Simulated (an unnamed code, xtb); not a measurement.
One start relaxed at several levels (xtb for GFN2-xTB, else the unnamed code in def2-TZVP; the unnamed code runs restricted): Ga(Me)3 (intended: SMILES [CH3][Ga]([CH3])[CH3]), torsions set: C2-Ga1-C6-H7 = 180 deg, C2-Ga1-C10-H11 = 0 deg.

```xyz
13

Ga     0.0005    -0.0033     0.0133
C      1.4059    -1.4228     0.4616
H      1.8510    -1.8329    -0.4497
H      0.9664    -2.2578     1.0153
H      2.2192    -1.0053     1.0618
C     -1.9696    -0.5238    -0.1813
H     -2.5841     0.3487    -0.4208
H     -2.3589    -0.9449     0.7504
H     -2.1156    -1.2627    -0.9744
C      0.5665     1.9418    -0.2792
H      1.6469     2.0654    -0.1630
H      0.0824     2.6052     0.4437
H      0.2892     2.2927    -1.2777
```
Charge 0, spin multiplicity 1.

Bonds are judged by distance (1.2 times the sum of covalent radii, 1.32 for bridging hydrogen, 1.5 where pieces are held stiffly; atoms across a flat four-ring of two O, N, S or halogen bridges, and doubly bridged s-block atoms, are not joined).

```json
[
 {"level": "GFN2-xTB", "first stationary point": "minimum", "lowering from it (kcal/mol)": "0.0", "final structure": "same bonds", "point group": "C1", "C–Ga bonds (Å)": "2.046", "C–H bonds (Å)": "1.093 to 1.094", "lowest mode (cm⁻¹)": "26", "rough cost (core-s, shared machine)": "-"},
 {"level": "PBE", "first stationary point": "very flat minimum (lowest mode 16 cm⁻¹; its symmetry is not resolved)", "lowering from it (kcal/mol)": "0.0", "final structure": "same bonds", "point group": "C1", "C–Ga bonds (Å)": "1.991", "C–H bonds (Å)": "1.098 to 1.102", "lowest mode (cm⁻¹)": "16", "rough cost (core-s, shared machine)": "600"},
 {"level": "PBE0", "first stationary point": "very flat minimum (lowest mode 18 cm⁻¹; its symmetry is not resolved)", "lowering from it (kcal/mol)": "0.0", "final structure": "same bonds", "point group": "C1", "C–Ga bonds (Å)": "1.977 to 1.978", "C–H bonds (Å)": "1.091 to 1.095", "lowest mode (cm⁻¹)": "18", "rough cost (core-s, shared machine)": "800"}
]
```
